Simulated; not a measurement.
Geometry (Å), basis def2-TZVPD:
```xyz
5

B     -0.80953     0.63653    -1.11672
O     -0.53337     1.96335    -0.84866
H      0.05058     2.10885    -0.08733
Se     0.21467    -0.62660     0.32960
H      0.96540     0.30625     1.25383
```

Output of a run of the program:

```
WARN dft: RAYON_NUM_THREADS=1 ignored (pool sized by the plan → 1); use --threads N
Functional definition: B97M-V
integrals: 0.07 GiB planned
874 factors; their error is unknown
mean field: 0.58 GiB planned
mean field evaluation 1: about -68094.3087 eV, gradient 1.9e1 eV
mean field evaluation 2: about -68090.2430 eV, gradient 3.6e1 eV
mean field evaluation 4: about -68095.1566 eV, gradient 1.9e0 eV
mean field evaluation 8: about -68095.1674 eV, gradient 1.2e-1 eV
mean field evaluation 16: about -68095.1507 eV, gradient 2.3e-4 eV
mean field -68095.15071654 eV, -2502.4506322819 hartree, gradient 2.0e-5 eV, S^2 0.000000; 0 other end points of the search recorded, 0 dependent functions left out
the calculation of the forces begins
reference -68095.15077491 eV, -2502.4506344268 hartree; 25, 25 occupied and 127, 127 virtual orbitals, 874 factors
Total energy: -68095.15077491 eV, -2502.4506344268 hartree
Atom 0 at    -0.809535     0.636535    -1.116722 Å, force     0.328473     0.097217     0.427123 eV/Å
Atom 1 at    -0.533374     1.963345    -0.848662 Å, force    -0.027964    -0.181540    -0.023693 eV/Å
Atom 2 at     0.050582     2.108853    -0.087330 Å, force    -0.084086    -0.045015    -0.107867 eV/Å
Atom 3 at     0.214667    -0.626604     0.329600 Å, force    -0.152455     0.117110    -0.210104 eV/Å
Atom 4 at     0.965399     0.306252     1.253833 Å, force    -0.063969     0.012228    -0.085459 eV/Å
Dipole moment:     0.556566     0.092107     0.729027 e Å
```

**Question.** Write an input that produces this run.

**Answer.** This is not unique; one that fits is 
Input:
```yaml
crystal:
  periodic: [false, false, false]
  atoms:
    - {symbol: B, position_ang: [-0.80953461, 0.63653466, -1.11672204]}
    - {symbol: O, position_ang: [-0.53337405, 1.96334539, -0.84866230]}
    - {symbol: H, position_ang: [0.05058248, 2.10885329, -0.08732984]}
    - {symbol: Se, position_ang: [0.21466719, -0.62660416, 0.32960015]}
    - {symbol: H, position_ang: [0.96539856, 0.30625160, 1.25383317]}
basis:
  gaussian:
    orbitals: def2-TZVPD
hamiltonian:
  xc: {name: B97M-V}
total_charge: -1
output: {forces: true}
```
